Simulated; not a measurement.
Basis sets compared for Ru(C5H4NH2)2 (C10H12N2Ru). Charge 0, multiplicity 1. Geometry PBE-D4/def2-SVP. The program on 4 threads of Arm Neoverse V2 on a shared host; times are rough, and most runs start from earlier orbitals.

```xyz
25

Ru   -0.0002    0.0007    0.0004
C     2.1367    0.4721    0.4577
N     3.0336    1.1729   -0.3558
C     1.2540    1.0453    1.4471
C     0.5455   -0.0343    2.1012
C     0.9493   -1.2673    1.4846
C     1.9090   -0.9543    0.4471
H     3.8255    0.6111   -0.6739
H     3.3548    2.0539    0.0501
H     1.1895    2.1109    1.7018
H    -0.1655    0.0729    2.9297
H     0.6024   -2.2716    1.7571
H     2.4306   -1.6775   -0.1928
C    -2.1362   -0.4735   -0.4584
N    -3.0324   -1.1770    0.3535
C    -1.9110    0.9533   -0.4453
C    -0.9515    1.2696   -1.4819
C    -0.5452    0.0384   -2.1005
C    -1.2521   -1.0435   -1.4484
H    -3.3500   -2.0591   -0.0528
H    -3.8268   -0.6177    0.6700
H    -2.4341    1.6745    0.1956
H    -0.6062    2.2750   -1.7525
H     0.1664   -0.0661   -2.9287
H    -1.1859   -2.1085   -1.7050
```

In the def2 sets Ru takes a core potential; there is no spin–orbit coupling.

Binding counts from free atoms (Ru quintet, C triplet, N quartet, H doublet) in the same basis, without a counterpoise term.

```csv
level,functions,energy (Eh),HOMO (eV),LUMO (eV),binding per atom (eV),wall time
PBE-D4/def2-SVP,259,-591.8199,-3.73,-0.14,5.00,7 s
PBE0-D4/def2-SVP,259,-591.8161,-5.06,0.94,4.87,12 s
```

(1) Estimate the rows for PBE-D4/def2-TZVP, PBE0-D4/def2-TZVP (with forces).

Answers

(1) 
```
                          level  functions  energy (Eh)  HOMO (eV)  LUMO (eV)  binding per atom (eV)  wall time
               PBE-D4/def2-TZVP        484    -592.3793      -3.90      -0.33                   4.94       15 s
PBE0-D4/def2-TZVP (with forces)        484    -592.3700      -5.17       0.77                   4.81       47 s
```
